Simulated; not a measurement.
A nudged elastic band was laid between two geometries of BrGaH2 + CH4 (9 atoms, charge 0, multiplicity 1).

Computed with RKS B3LYP-D4/def2-SVP.

```yaml
movable_images: 5
climbing_image: yes
spring: 5.0 eV/Å²
optimiser: quadratic models (default)
start_path: through a guess of the saddle point
force_threshold: 0.05 eV/Å
iteration_limit: 60
end_points: relaxed
```

Initial state:

```xyz
9
Properties=species:S:1:pos:R:3
Ga -0.783 -0.623 -1.453
Br 0.821 0.321 -2.840
H -0.549 -2.123 -1.091
H -1.983 0.307 -1.093
H 1.023 0.749 0.381
C 0.495 0.426 1.290
H -0.350 1.099 1.490
H 1.197 0.450 2.135
H 0.130 -0.608 1.181
```

Final state:

```xyz
9
Properties=species:S:1:pos:R:3
Ga -0.817 -0.684 -0.496
Br 1.180 0.869 -2.159
H -0.357 -2.091 -1.043
H -2.073 0.025 -1.138
H 1.781 1.388 -0.968
C -0.034 0.027 1.190
H -0.116 1.124 1.255
H 1.022 -0.266 1.311
H -0.587 -0.392 2.049
```

Question: What changes between the two ends?

Answer: Bonds broken: H5–C6. Bonds formed: Ga1–C6, Br2–H5. BrGaH2 + CH4 becomes BrH + CH5Ga.

Question: What energy profile does the band end with?

Answer: It converged. The highest image is number 4 of 0 to 6, 1.92 eV above the first end and 0.40 eV above the last; the last end lies 1.52 eV above the first. A vibrational analysis at the climbing image gives one clearly imaginary mode, 807i cm⁻¹: a first-order saddle point. The orbitals stay closed-shell, which can raise the energy where a bond breaks towards radicals; this wasn't checked here.

| image | path coordinate (Å) | energy (eV) | H5–C6 (Å) | Ga1–C6 (Å) | Br2–H5 (Å) |
| --- | --- | --- | --- | --- | --- |
| 0 | 0.00 | 0.00 | 1.10 | 3.20 | 3.26 |
| 1 | 0.65 | 0.00 | 1.10 | 3.13 | 3.11 |
| 2 | 1.29 | 0.11 | 1.10 | 2.83 | 2.63 |
| 3 | 1.94 | 0.76 | 1.16 | 2.43 | 2.16 |
| 4 | 2.59 | 1.92 | 1.60 | 2.11 | 1.62 |
| 5 | 3.43 | 1.61 | 2.33 | 2.00 | 1.43 |
| 6 | 4.27 | 1.52 | 3.13 | 1.99 | 1.43 |

Question: What is the geometry of the highest image?

Answer: 
```xyz
9
Properties=species:S:1:pos:R:3
Ga -0.728 -0.576 -0.720
Br 1.223 0.855 -1.983
H -0.326 -2.057 -1.001
H -2.046 0.191 -1.046
H 0.831 0.567 -0.433
C 0.207 0.212 1.001
H -0.138 1.218 1.278
H 1.278 0.107 1.244
H -0.301 -0.518 1.661
```

Question: What are the harmonic wavenumbers there?

Answer: 807i, 94, 160, 289, 384, 406, 468, 581, 663, 736, 798, 879, 1191, 1328, 1431, 1453, 1990, 2005, 3003, 3083, 3148 cm⁻¹.

Time of the run: 2.4 min on 2 threads of Arm Neoverse V2, with other jobs on the host, peak memory 0.28 GiB.
